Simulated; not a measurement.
Reaction (formal exchange of groups at a B–C bond): `CBC(Cl)Br` + acetaldehyde → `CBC=O` + `CC(Cl)Br`

Computed with an electronic-structure code on PBE0-D4/def2-TZVP structures; ΔE is electronic, products minus reactants. CBS: MP2 limit from def2 TZ/QZ plus the TZ coupled-cluster correction, frozen cores. This one scheme is used for every species. DFT in def2-TZVPP. For Br outer-core shells are correlated without core-valence functions, which leaves a few kJ/mol of doubt a bond. Scalar relativity is left out up to krypton. Each species was taken in one conformer, which may not be the lowest. Close contacts that the SMILES don't draw, and that count in the energies: Br···B 2.46 Å in `CBC(Cl)Br`.

`CBC(Cl)Br`:

Z-matrix (Å, degrees):
```
C
B 1 1.553
H 1 1.100 2 106.4
H 1 1.092 2 112.7 3 -115.7
H 1 1.091 2 114.5 3 118.0
C 2 1.564 1 122.9 3 -99.9
Br 2 2.463 1 113.4 3 -160.9
H 2 1.197 1 122.3 3 75.9
Cl 6 1.746 2 120.3 1 17.9
H 6 1.085 2 120.1 1 158.5
```

`CC=O`:

Z-matrix (Å, degrees):
```
C
C 1 1.494
H 1 1.089 2 111.0
H 1 1.095 2 109.4 3 121.8
H 1 1.095 2 109.4 3 -121.8
O 2 1.200 1 124.8 3 -0.1
H 2 1.113 1 115.0 3 179.9
```

`CBC=O`:

```xyz
9

C     0.616    0.743    0.753
B     0.364   -0.297   -0.367
C    -1.088   -0.778   -0.738
O    -1.535   -1.703   -0.090
H     0.735    1.706    0.230
H    -0.209    0.866    1.456
H     1.551    0.585    1.294
H     1.269   -0.789   -0.982
H    -1.704   -0.333   -1.556
```

`CC(Cl)Br`:

Cartesian coordinates in Å:
```
C -0.302 0.121 -0.769
C 0.138 -0.001 0.663
Cl 1.625 0.915 0.957
Br 0.379 -1.872 1.150
H 0.457 -0.281 -1.440
H -1.233 -0.428 -0.918
H -0.464 1.173 -1.010
H -0.600 0.374 1.365
```

```json
{"species": "`CBC(Cl)Br`", "r2SCAN energy (Eh)": "-3138.36471"}
{"species": "`CC=O`", "r2SCAN energy (Eh)": "-153.80543"}
{"species": "`CBC=O`", "r2SCAN energy (Eh)": "-179.22326"}
{"species": "`CC(Cl)Br`", "r2SCAN energy (Eh)": "-3112.92703"}
```

**Question.** Work out ΔE.

**Answer.** ΔE = (-179.22326) + (-3112.92703) − (-3138.36471) − (-153.80543) = 0.01985 Eh = +0.54 eV. CCSD(T)/CBS gives +0.49 eV.

Largest T1 diagnostic among the species: 0.016.

The D4 term adds +0.04 eV with B3LYP and +0.02 eV with PBE0; it sums over pairs of atoms, weighted by their polarisabilities, and B3LYP, whose exchange is more repulsive, gets the larger term. In def2-TZVPP, CCSD(T) changes the Hartree–Fock value by +0.15 eV (the triples alone add +0.03 eV) and MP2 changes it by +0.19 eV.

B3LYP here is the variant with VWN-RPA as its local correlation; programs differ in this.

Wall-clock times of runs on species here (7 to 10 atoms): PBE0-D4/def2-TZVPP single point (4 runs), 0.75 to 7 s each; PBE0-D4/def2-TZVP relaxation (4 runs), 12 s to 2.2 min each; PBE0-D4/def2-TZVP vibrational analysis (3 runs), 21 s to 5.1 min each; CCSD(T)/def2-TZVPP single point (4 runs), 8.5 s to 4.5 min each. They ran on 2 to 4 threads of AMD EPYC 7571 or Arm Neoverse V1 (where recorded). Some hosts were shared, and the program was a development build.
